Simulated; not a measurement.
Problem. All-electron atom: Bk+ in [Rn] 5f9 7s1. Method: scalar-relativistic Kohn-Sham, LB94 model potential, spin-polarised, spherical densities, finite nucleus; open shells are filled with parallel spins first (spin-orbit coupling, left out, can overturn this in heavy ions); Fermi nuclear charge, rms radius 5.82 fm (estimated from 0.836 A^(1/3) + 0.57 fm); computed with a radial shooting solver on a logarithmic mesh with Libxc functionals. Some entries of the table are withheld. Estimate them.

orbital,occ.,eigenvalue (hartree),<r^2> (bohr^2)
1s up,1,-4868.051,0.0002241
1s down,1,-4868.051,0.0002241
2s down,1,-930.3480,0.003321
2s up,1,-930.3475,0.003321
2p down,3,-758.3075,0.003058
2p up,3,-758.3070,0.003058
3s up,1,-239.4355,0.02129
3s down,1,-239.4294,0.02129
3p up,3,-192.2809,0.02332
3p down,3,-192.2731,0.02331
3d up,5,-154.5241,0.01951
3d down,5,-154.5190,0.01950
4s up,1,-63.22180,0.09743
4s down,1,-63.20389,0.09747
4p up,3,-47.90186,0.1152
4p down,3,-47.88972,0.1153
4d up,5,-33.55773,0.1247
4d down,5,-33.54736,0.1248
4f up,7,-18.76758,0.1196
4f down,7,-18.75395,0.1197
5s up,1,-14.66966,0.4018
5s down,1,-14.66729,0.4009
5p up,3,-9.76988,0.5177
5p down,3,-9.75386,0.5156
5d up,5,-4.95602,0.7079
5d down,5,-4.92185,0.7027
6s up,1,-2.51036,(1)
6s down,1,-2.43383,(2)
6p up,3,-1.35947,3.105
6p down,3,-1.30008,3.230
5f up,7,(3),1.800
5f down,2,(4),1.888
7s down,0,-0.52824,12.78
7s up,1,-0.51146,12.75

Solution. 
(1) 6s up <r^2> (bohr^2): 1.946
(2) 6s down <r^2> (bohr^2): 1.963
(3) 5f up eigenvalue (hartree): -0.62770
(4) 5f down eigenvalue (hartree): -0.57058

Timing: the calculation behind this needed 0.44 s of wall time on one thread (processor not recorded).
